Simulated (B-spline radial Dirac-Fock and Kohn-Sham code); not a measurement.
**Form factor and incoherent scattering function of Ir⁴¹⁺**

System: Ir⁴¹⁺, [Ar] 3d10 4s2 4p6.

The run's input, task.json:

```json
{"items": [{
  "Z": 77,
  "q": 41,
  "cfg": [[1, 0, 2], [2, 0, 2], [2, 1, 6], [3, 0, 2], [3, 1, 6], [3, 2, 10], [4, 0, 2], [4, 1, 6]],
  "A": 193,
  "rrms": 5.4032,
  "do": ["scatter"],
  "s": [0.0, 0.08, 0.1, 0.12, 0.15, 0.18, 0.22, 0.26, 0.32, 0.39, 0.47, 0.56, 0.68, 0.83, 1.0, 1.21, 1.47, 1.78, 2.16, 2.61, 3.16, 3.83, 4.63],
  "pz": [0, 0.1, 0.2, 0.3, 0.4, 0.5, 0.6, 0.8, 1.0, 1.2, 1.4, 1.6, 1.8, 2.0, 2.5, 3.0, 4.0, 5.0, 7.0, 10.0, 15.0, 20.0, 30.0, 40.0, 60.0, 100.0],
  "hv_scatter": [1000, 5000, 8047.8, 10000, 17479.3, 20000, 30000, 50000]
}]}
```

Run with: `python xray_run.py task.json out`

Model: configuration-average Dirac-Fock orbitals. Program: a B-spline atomic structure program. f₀ is the Fourier transform of the spherical electron density, S the Waller-Hartree incoherent function, and s = sin θ/λ. The electron scattering factor follows from the Mott-Bethe formula f_e = 0.023934 Å⁻¹·(Z − f₀)/s².

| s (Å⁻¹) | f₀ | S | f_e (Å) |
| --- | --- | --- | --- |
| 0 | 36.000 | 0.000 | – |
| 0.08 | 35.902 | 0.097 | 153.692 |
| 0.1 | 35.848 | 0.151 | 98.494 |
| 0.12 | 35.781 | 0.217 | 68.509 |
| 0.15 | 35.659 | 0.337 | 43.976 |
| 0.18 | 35.511 | 0.481 | 30.648 |
| 0.22 | 35.274 | 0.710 | 20.634 |
| 0.26 | 34.993 | 0.979 | 14.873 |
| 0.32 | 34.495 | 1.447 | 9.935 |
| 0.39 | 33.807 | 2.077 | 6.797 |
| 0.47 | 32.897 | 2.884 | 4.778 |
| 0.56 | 31.745 | 3.866 | 3.454 |
| 0.68 | 30.056 | 5.236 | 2.430 |
| 0.83 | 27.818 | 6.960 | 1.709 |
| 1 | 25.281 | 8.845 | 1.238 |
| 1.21 | 22.365 | 11.017 | 0.893 |
| 1.47 | 19.288 | 13.420 | 0.639 |
| 1.78 | 16.394 | 15.833 | 0.458 |
| 2.16 | 13.654 | 18.222 | 0.325 |
| 2.61 | 11.047 | 20.586 | 0.232 |
| 3.16 | 8.529 | 23.071 | 0.164 |
| 3.83 | 6.493 | 25.554 | 0.115 |
| 4.63 | 5.234 | 27.828 | 0.080 |

f₀ starts at the number of electrons, 36, and has fallen to half at s ≈ 1.61 Å⁻¹. The sum of ⟨r²⟩ over the electrons is 2.075 bohr². For an ion f_e diverges as s goes to zero, because of the net charge.

Values without a named source are computed, but for edge energies of neutral atoms, which are taken from tables.
